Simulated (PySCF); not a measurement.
CH8GeOSi

The system: CH8GeOSi, a small molecule; neutral, singlet. The structure, one conformer, was relaxed in the gas phase by PBE0-D3(BJ)/def2-SVP. No frequency run checks that it is a minimum.

SMILES: [CH3][GeH]([OH])[SiH3]

```xyz
12

Ge    0.183   -0.586    0.378
Si    1.063    0.783   -1.376
C    -1.747   -0.480    0.550
O     0.791    0.050    1.942
H     0.644   -2.057    0.206
H     0.765    0.210   -2.726
H     2.549    0.890   -1.229
H     0.481    2.159   -1.300
H    -2.070   -1.051    1.432
H    -2.055    0.568    0.677
H    -2.243   -0.891   -0.341
H     1.753    0.090    1.976
```
Atom numbers follow the order of the file, from 1.

Shieldings: GIAO PBE0/pcSseg-2. Shifts are against computed references at the same level: C TMS (σ 184.1 ppm), H TMS (σ 31.24 ppm), Si TMS (σ 341.3 ppm). Core levels by delta-SCF with SCAN, pcX-2 on the ionised atom and pcseg-1 elsewhere, spin-free X2C (2p3/2 is the spin-free 2p value less a third of a first-order spin-orbit splitting); from the vacuum level, for chosen atoms.

Q: Give the shieldings and core levels atom by atom.

A: 
```json
{"atoms": "Ge1", "bonded to": "1 C + 1 O + 1 Si + 1 H", "σ (ppm)": "1323.3", "δ (ppm)": "-", "core level (eV)": "-"}
{"atoms": "Si2", "bonded to": "1 Ge + 3 H", "σ (ppm)": "446.5", "δ (ppm)": "-105.2", "core level (eV)": "2p3/2 106.53"}
{"atoms": "C3", "bonded to": "1 Ge + 3 H", "σ (ppm)": "184.6", "δ (ppm)": "-0.5", "core level (eV)": "1s 290.31"}
{"atoms": "O4", "bonded to": "1 Ge + 1 H", "σ (ppm)": "322.9", "δ (ppm)": "-", "core level (eV)": "1s 537.63"}
{"atoms": "H5", "bonded to": "1 Ge", "σ (ppm)": "25.67", "δ (ppm)": "5.58", "core level (eV)": "-"}
{"atoms": "H6 H7 H8", "bonded to": "1 Si", "σ (ppm)": "27.69", "δ (ppm)": "3.56", "core level (eV)": "-"}
{"atoms": "H9 H10 H11", "bonded to": "1 C", "σ (ppm)": "30.67", "δ (ppm)": "0.57", "core level (eV)": "-"}
{"atoms": "H12", "bonded to": "1 O", "σ (ppm)": "31.88", "δ (ppm)": "-0.64", "core level (eV)": "-"}
```

Values are those of this one static structure, with the three H of a rotating XH3 group averaged; atoms that internal rotation interchanges would show their mean in an NMR spectrum.

Q: By CAM-B3LYP/def2-SVPD (TDDFT singlets, Tamm-Dancoff triplets, ionisation by delta-SCF), where does absorption start, and what does vertical ionisation take?

A: The lowest singlet lies at 6.21 eV (f 0.013), the strongest of the first 6 at 7.52 eV (f 0.475), the lowest triplet at 5.64 eV; vertical ionisation takes 9.75 eV.

Shieldings and excitations lack spin-orbit coupling, which matters at and next to atoms heavier than Zn.

The 3 runs behind this took 2.8 min in all, one thread each of Arm Neoverse V1 on a shared host, launched as `OMP_NUM_THREADS=1 python cluster_run.py task.json out`.
